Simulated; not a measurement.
Electron density at the nucleus (e/bohr^3) across the periodic table, ions of charge +2 in their NIST ground configurations, period by period with the f blocks last; some elements are not shown. Calculated with a radial shooting solver on a logarithmic mesh with Libxc functionals: scalar-relativistic Kohn-Sham, PBE, spin-unpolarised, spherical densities, finite nucleus; Fermi nuclear charge, rms radius of each element as measured or else 0.836 A^(1/3) + 0.57 fm.

Be 35  B 72.8  C 133  N 215  O 326  F 470  Ne 654
Mg 1.16e+03  Al 1.5e+03  Si 1.92e+03  P 2.4e+03  S 2.96e+03  Cl 3.61e+03  Ar 4.36e+03
K 5.22e+03  Ca 6.19e+03  Sc 7.29e+03  Ti 8.54e+03  V 9.94e+03  Cr 1.15e+04  Mn 1.33e+04  Fe 1.52e+04  Co 1.74e+04  Ni 1.98e+04  Cu 2.24e+04  Zn 2.53e+04  Ga 2.86e+04  Ge 3.21e+04  As 3.6e+04  Se 4.03e+04  Br 4.5e+04  Kr 5.01e+04
Rb 5.58e+04  Sr 6.2e+04  Zr 7.61e+04  Nb 8.41e+04  Mo 9.27e+04  Tc 1.02e+05  Ru 1.12e+05  Rh 1.24e+05  Pd 1.36e+05  Ag 1.49e+05  Cd 1.64e+05  In 1.8e+05  Sn 1.97e+05  Sb 2.15e+05  Te 2.35e+05  I 2.57e+05  Xe 2.81e+05
Cs 3.06e+05  Ba 3.34e+05  Lu 1.18e+06  Hf 1.28e+06  Ta 1.39e+06  W 1.52e+06  Re 1.65e+06  Os 1.79e+06  Ir 1.95e+06  Pt 2.12e+06  Au 2.3e+06  Hg 2.5e+06  Tl 2.72e+06  Pb 2.96e+06  Bi 3.21e+06  Po 3.49e+06  At 3.81e+06  Rn 4.09e+06
Fr 4.46e+06  Ra 4.85e+06  Lr 1.78e+07  Rf 1.95e+07  Db 2.14e+07  Sg 2.34e+07  Bh 2.57e+07  Hs 2.82e+07
La 3.65e+05  Ce 3.98e+05  Pr 4.34e+05  Nd 4.72e+05  Pm 5.14e+05  Sm 5.57e+05  Eu 6.06e+05  Gd 6.58e+05  Tb 7.2e+05  Dy 7.78e+05  Ho 8.47e+05  Er 9.2e+05  Tm 1e+06  Yb 1.09e+06
Ac 5.31e+06  Th 5.73e+06  Pa 6.3e+06  U 6.77e+06  Np 7.47e+06  Pu 8.03e+06  Am 8.75e+06  Cm 9.65e+06  Bk 1.05e+07  Cf 1.15e+07  Es 1.26e+07  Fm 1.37e+07  Md 1.5e+07  No 1.64e+07

Cost: 103 timed runs behind this took 0.03 to 3.3 s of wall time each (median 0.13 s), on one thread (processor not recorded).
